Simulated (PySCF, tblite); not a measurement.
Isomers of C4H15NOSi2. Calculated harmonic vibrations of the isolated species, GFN2-xTB (tblite), most abundant isotopes, no scaling. This tight-binding method is rough: wavenumbers can miss measured ones by several per cent, in bad cases by 10 to 20. Modes of hydrogen on silicon can be 10 to 20 % off. One conformer each.

Electronic energies: PBE0/pcSseg-1 single points on the GFN2-xTB geometries (PySCF, gas phase).

| SMILES | electronic energy, lowest = 0 (kcal/mol) |
| --- | --- |
| CCN[SiH2][C@@H](C)O[SiH3] | 53.5 |
| CC(C)(CN)[SiH2]O[SiH3] | 31.8 |
| C[SiH2]O[Si@H](C)N(C)C | 0.0 |
| CC(C)[Si@@](C)(O)[SiH2]N | 19.9 |

Task: How do GFN2-xTB zero-point energies change the relative energies?

Result: 
| SMILES | ZPE (kcal/mol) | of it from modes above 1550 cm⁻¹ | electronic (kcal/mol) | with ZPE, lowest = 0 (kcal/mol) | lowest mode (cm⁻¹) | rings |
| --- | --- | --- | --- | --- | --- | --- |
| C[SiH2]O[Si@H](C)N(C)C | 115.4 | 61.0 | 0.0 | 0.0 | 14i | 0 |
| CC(C)[Si@@](C)(O)[SiH2]N | 116.5 | 64.3 | 19.9 | 21.0 | 29 | 0 |
| CC(C)(CN)[SiH2]O[SiH3] | 114.2 | 62.4 | 31.8 | 30.6 | 10i | 0 |
| CCN[SiH2][C@@H](C)O[SiH3] | 113.5 | 59.3 | 53.5 | 51.7 | 22 | 0 |

The zero-point energies span 3.0 kcal/mol, from `CCN[SiH2][C@@H](C)O[SiH3]` to `CC(C)[Si@@](C)(O)[SiH2]N`. Slightly imaginary modes are left out of the zero-point energy: `C[SiH2]O[Si@H](C)N(C)C` 13.9i cm⁻¹ and `CC(C)(CN)[SiH2]O[SiH3]` 9.8i cm⁻¹. The order is unchanged.

Task: And how do the electronic energies of GFN2-xTB itself compare?

Result: `C[SiH2]O[Si@H](C)N(C)C` 0.0; `CC(C)[Si@@](C)(O)[SiH2]N` 49.0; `CC(C)(CN)[SiH2]O[SiH3]` 11.9; `CCN[SiH2][C@@H](C)O[SiH3]` 28.5 kcal/mol, lowest = 0. Against the energies above, taken from the same isomer `C[SiH2]O[Si@H](C)N(C)C`, the largest difference is 29.1 kcal/mol.

Wall time of the runs with 23 atoms in the input: PBE0/pcSseg-1 NMR shielding in PySCF (4 runs), 81 s to 1.9 min each. They ran on one thread of Arm Neoverse N1 or Intel Xeon at 2.5 GHz. Each time covers all that its run computed. The hosts were shared with other jobs.
